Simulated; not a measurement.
Geometry optimisation, RKS PBE0/6-31G.

Input file:

```yaml
crystal:
  periodic: [false, false, false]
  atoms:
    - { symbol: Si, position_ang: [0.0, 0.0, 0.0] }
    - { symbol: Cl, position_ang: [0.0, 0.0, 2.13] }
    - { symbol: O, position_ang: [1.5842, 0.0, -0.5594] }
    - { symbol: C, position_ang: [2.3503, -1.1632, -0.836] }
    - { symbol: H, position_ang: [1.7187, -1.9052, -1.3675] }
    - { symbol: H, position_ang: [3.2179, -0.8926, -1.4733] }
    - { symbol: H, position_ang: [2.7141, -1.6023, 0.1163] }
    - { symbol: O, position_ang: [-0.7913, 1.3709, -0.5594] }
    - { symbol: C, position_ang: [-2.1512, 1.4177, -0.9653] }
    - { symbol: H, position_ang: [-2.7687, 0.8215, -0.2614] }
    - { symbol: H, position_ang: [-2.5023, 2.4707, -0.9639] }
    - { symbol: H, position_ang: [-2.2473, 0.9975, -1.9882] }
    - { symbol: C, position_ang: [-0.8808, -1.5259, -0.6227] }
    - { symbol: H, position_ang: [-1.3804, -2.0377, 0.2261] }
    - { symbol: H, position_ang: [-1.6409, -1.2332, -1.3768] }
    - { symbol: H, position_ang: [-0.1449, -2.2146, -1.0879] }
basis:
  gaussian: { orbitals: "6-31G" }
hamiltonian:
  xc: pbe0
relax:
  f_tol: 0.02
  max_steps: 40
```

Command:

```bash
$ dft run input.yaml --threads 1 --pin off --max-ram 2048MiB --backend cpu --events-out ev --progress --plain --runs-dir out
```

Q: Where does it end, and by what steps?

A: The run ended unconverged. The force dipped under the threshold on the way, but the program's further checks kept it going. Limits of this set-up: no polarisation functions. After 39 steps the energy has fallen by 0.589 eV; H10 moved furthest, 2.05 Å.

| step | energy less start (eV) | largest force component (eV/Å) | accepted |
| --- | --- | --- | --- |
| 0 | 0.0000 | 0.827 | yes |
| 2 | -0.2291 | 0.196 | yes |
| 4 | -0.2714 | 0.492 | yes |
| 6 | -0.3278 | 0.152 | yes |
| 8 | -0.3541 | 0.441 | yes |
| 10 | -0.3889 | 0.192 | yes |
| 12 | -0.3768 | 0.915 | no |
| 14 | -0.4235 | 0.211 | yes |
| 16 | -0.4574 | 0.556 | yes |
| 18 | -0.5163 | 0.149 | yes |
| 20 | -0.5462 | 0.173 | yes |
| 22 | -0.5685 | 0.107 | yes |
| 24 | -0.5733 | 0.056 | yes |
| 26 | -0.5785 | 0.166 | yes |
| 28 | -0.5819 | 0.024 | yes |
| 30 | -0.5831 | 0.033 | yes |
| 32 | -0.5835 | 0.019 | yes |
| 34 | -0.5838 | 0.035 | yes |
| 36 | -0.5842 | 0.041 | yes |
| 38 | -0.5847 | 0.076 | yes |
| 39 | -0.5887 | 0.075 | yes |

```xyz
16
Properties=species:S:1:pos:R:3
Si -0.440 -0.912 -0.435
Cl -0.549 -0.590 1.742
O 1.171 -1.257 -0.834
C 2.330 -0.415 -0.686
H 3.179 -0.974 -1.081
H 2.214 0.516 -1.252
H 2.511 -0.183 0.370
O -0.992 0.523 -1.146
C -1.391 1.808 -0.643
H -1.178 1.911 0.427
H -0.849 2.579 -1.197
H -2.465 1.934 -0.807
C -1.466 -2.388 -0.933
H -2.508 -2.247 -0.640
H -1.413 -2.510 -2.018
H -1.077 -3.292 -0.457
```

Time of the run: 2.2 min on 1 thread of AMD EPYC 9R45 96-Core Processor (Zen 5) (shared host), peak memory 0.26 GiB.
